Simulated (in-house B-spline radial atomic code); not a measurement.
Atomic self-consistent-field run: K15+. Computed with an all-electron radial atomic-structure program (B-spline basis): non-relativistic r2SCAN0, spin-polarised, spherical fractional occupations, point nucleus.

Command:
```bash
python run_scf.py task.json out
```
Settings:
```
Z                19
configuration    [He] 2s2
hamiltonian      nr
method           r2scan0
spin_polarised   True
```

Output (hartree, bohr):
```
 radial grid: 36 intervals, B-splines of order 8, outer radius 2.5478 bohr

 iter        energy (Eh)    residual
    1        -422.267208    6.04e-02
    2        -422.268934    5.98e-04
    3        -422.268935    3.04e-04
    4        -422.268935    1.54e-04
    5        -422.268935    4.21e-06
    6        -422.268935    1.03e-07

 total energy                      -422.26893
 kinetic                             422.1609
 electron-nucleus                   -872.5839
 Hartree                              43.1768
 exact exchange                       -3.7418
 exchange-correlation                -11.2810

 orbital      occ     eigenvalue          <r>       <r^2>       <1/r>     <1/r^2>       <r^4>       r_max
 1s up      1.000      -158.8166     0.080778  0.00873541     18.6545     699.747 0.000193693     0.05339
 1s down    1.000      -158.8166     0.080778  0.00873541     18.6545     699.747 0.000193693     0.05339
 2s up      1.000       -34.5363     0.343501    0.137765     4.30822     75.0803   0.0313887      0.2956
 2s down    1.000       -34.5363     0.343501    0.137765     4.30822     75.0803   0.0313887      0.2956

 Slater integrals (Eh)
   F0(1s up,1s up)              11.624940
   F0(1s up,1s down)            11.624940
   F0(1s up,2s up)               3.667959
   G0(1s up,2s up)               0.357375
   F0(1s up,2s down)             3.667959
   F0(1s down,1s down)          11.624940
   F0(1s down,2s up)             3.667959
   F0(1s down,2s down)           3.667959
   G0(1s down,2s down)           0.357375
   F0(2s up,2s up)               2.627547
   F0(2s up,2s down)             2.627547
   F0(2s down,2s down)           2.627547
```

Cost of the run: 0.09 s on 1 thread of Intel(R) Xeon(R) Platinum 8375C CPU @ 2.90GHz, on a shared host.
